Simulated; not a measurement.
Effect of the nuclear size on the radium ion Ra2+, [Rn]. All-electron calculation, Dirac Kohn-Sham, LDA (Slater exchange, Perdew-Wang correlation), spin-unpolarised, spherical densities, finite nucleus; Fermi nuclear charge, rms radius 5.7211 fm. Program: a radial shooting solver on a logarithmic mesh with Libxc functionals. The rms radius is varied about that value; shifts are against it.

| rms radius (fm) | total energy shift (eV) | density at nucleus (e/bohr^3) | 1s1/2 shift (meV) | 2s1/2 shift (meV) | 5p1/2 shift (meV) | 6s1/2 shift (meV) | 6p1/2 shift (meV) | 6p3/2 shift (meV) | 7s1/2 (empty) shift (meV) |
|---|---|---|---|---|---|---|---|---|---|
| 4.6741 | -82.7 | 4.894e+06 | -32400 | -5240 | -0.815 | -13.3 | 0.337 | 1.21 | -2.48 |
| 5.1719 | -44.4 | 4.648e+06 | -17400 | -2810 | -0.442 | -7.13 | 0.180 | 0.648 | -1.33 |
| 5.7211 | 0 | 4.415e+06 | 0.000 | 0.000 | 0.000 | 0.000 | 0.000 | 0.000 | 0.000 |
| 6.276 | 47.1 | 4.211e+06 | 18500 | 2980 | 0.480 | 7.56 | -0.189 | -0.687 | 1.41 |
| 6.6308 | 78.3 | 4.094e+06 | 30700 | 4950 | 0.804 | 12.6 | -0.314 | -1.14 | 2.34 |

Slopes of the eigenvalues against <r^2> in GHz/fm^2, as finite differences over the two radii next to the reference (eigenvalue slopes, not the field-shift constants of lines): 1s1/2 686000, 2s1/2 111000, 5p1/2 17.6, 6s1/2 281, 6p1/2 -7.07, 6p3/2 -25.5, 7s1/2 (empty) 52.4.

Run times: 5 timed runs behind this needed 0.19 to 0.21 s of wall time each (median 0.2 s), on one thread (processor not recorded).
